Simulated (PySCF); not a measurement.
# Static response to an electric field

Compound: (CF3)3COH, C4HF9O.
Structure used (PBE0-D3(BJ)/def2-SVP), in Å, numbered top down from 1:
```xyz
15
C4HF9O angstrom
O     -0.2383   -0.2248   -1.6192
C     -0.0038   -0.0164   -0.2756
C     -1.0188    1.0239    0.2786
F     -0.6797    1.4668    1.4793
F     -1.1180    2.0519   -0.5458
F     -2.2257    0.4552    0.3613
C     -0.1377   -1.3629    0.4932
F     -0.3001   -1.1866    1.7944
F     -1.2045   -2.0149    0.0195
F      0.9212   -2.1326    0.2988
C      1.4451    0.5250   -0.1675
F      1.8624    0.4804    1.0936
F      1.5050    1.7826   -0.5834
F      2.2617   -0.1968   -0.9123
H     -1.0843   -0.6807   -1.7187
```

Level: wB97X-D/def2-SVPD (PySCF), static field, nuclei fixed, core orbitals frozen in the response. The polarisability tensor in these axes (au):

```
x   60.19  0.31  0.02
y    0.31 59.91 -0.06
z    0.02 -0.06 58.21
```

Give the principal values, the mean and the anisotropy Δα = √{½[(α1 − α2)² + (α2 − α3)² + (α1 − α3)²]}.

Principal values 58.21, 59.71 and 60.38 au; mean 59.43 au = 8.81 Å³ = 9.80 × 10⁻⁴⁰ C²·m²/J; Δα = 1.93 au (3 % of the mean).

What is the dipole moment, and where does it point?

(-1.20, -0.74, -0.54) D, 1.51 D in size, pointing from the negative to the positive side. Measured along this direction, the outermost atoms are F12 at the negative end and F9 at the positive end.

Traceless (Buckingham) quadrupole moment about the centre of nuclear charge: eigenvalues?

-4.08, -2.36, 6.43 D·Å. The values depend on the origin, since the dipole doesn't vanish. The electronic extent ⟨r²⟩ about the same centre is 1947 bohr², a root-mean-square distance of 2.19 Å for the 114 electrons.

Refractivity n − 1 of an ideal gas of it at 500 K and 1 atm, from the electronic α?

N = p/kT = 1.4678 × 10¹⁹ cm⁻³, so n − 1 = 2π × N × 8.81 × 10⁻²⁴ cm³ = 812 × 10⁻⁶ at long wavelengths, for an ideal gas.

In TDDFT the mean static polarisability is Σ f/ω² over all singlet excitations (ω in hartree). How much of it do the 10 lowest give? Their energies (eV) and oscillator strengths: 8.80, 0.0045; 10.16, 0.0013; 10.29, 0.0047; 10.58, 0.0147; 10.90, 0.0269; 11.17, 0.0055; 11.33, 0.0324; 11.39, 0.0589; 11.55, 0.0095; 11.81, 0.0078.

They add up to 1.00 au, 1.7 % of the 59.43 au; the largest single term is 0.34 au, from the state at 11.39 eV. Terms in order: 0.04, 0.01, 0.03, 0.10, 0.17, 0.03, 0.19, 0.34, 0.05, 0.04 au. Higher excitations give the rest. The strengths listed sum to 0.166.

Isolated species at its PBE0-D3(BJ)/def2-SVP geometry (one conformer only).

The run behind these numbers computed excited states as well. Hardware: 2 threads of an Intel Xeon 6975P-C, shared host with 128 logical CPUs at a one-minute load of 21. Cost: 76 s wall, 2.8 min CPU (grids of density and orbitals included), 1.9 GiB resident at most.
